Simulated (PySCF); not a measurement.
# How methods differ on the fine-structure interval of Ds¹⁰¹⁺

Ds¹⁰¹⁺ [He] 2s2 2p5 [2p1/2^2 2p3/2^3, M_J = 3/2] → Ds¹⁰¹⁺ [He] 2s2 2p5 [2p1/2^1 2p3/2^4, M_J = 1/2], as a difference of total energies. Computed with PySCF 2.14 in an even-tempered Gaussian basis (15 s from 120 bohr⁻², ratio 2.4; 14 p from 150 bohr⁻², ratio 2.4; 5 d from 510 bohr⁻², ratio 2.6; 4 f from 760 bohr⁻², ratio 2.6), with the two-component X2C-1e Hamiltonian. Correlated levels: nothing frozen; the 18 highest virtual spinors dropped. "Screened" scales the spin-orbit matrix elements by Boettger's factors to mimic the two-electron term; Breit and QED terms are absent.

```csv
method,fine-structure interval (cm⁻¹)
GHF (screened spin-orbit),80786000
GMP2 (screened spin-orbit),80791000
GHF (bare spin-orbit),82928000
```
